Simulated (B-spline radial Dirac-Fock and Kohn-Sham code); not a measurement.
M5 emission of Bh

System: the Bh atom, configuration [Rn] 5f14 6d5 7s2 (predicted ground configuration).

These are calculated numbers from a B-spline atomic structure program; the model is a relativistic independent-particle model: LDA orbitals of the hole state, radiative multipoles to third order, Auger rates from the Coulomb interaction with a continuum orbital, Dirac-Fock energies.

```
 line  multipole  energy (eV)  width (meV)  share (%)
  Mζ1         E1       3691.0         10.7       2.39
  Mα2         E1       4611.0         18.4       4.12
  Mα1         E1       4637.7          361       80.7
M5-O3         E1       5057.0         2.76      0.617
M5-P3         E1       5398.1        0.469      0.105
M5-O6         E1       5398.8         2.60      0.583
M5-O7         E1       5402.8         51.0       11.4
```

The listed lines hold 100.0 % of the radiative rate. The radiative width is 0.447 eV in the length form and 0.448 eV in the velocity form; the two differ because the transition energies are not eigenvalue differences of the potential that gave the orbitals.
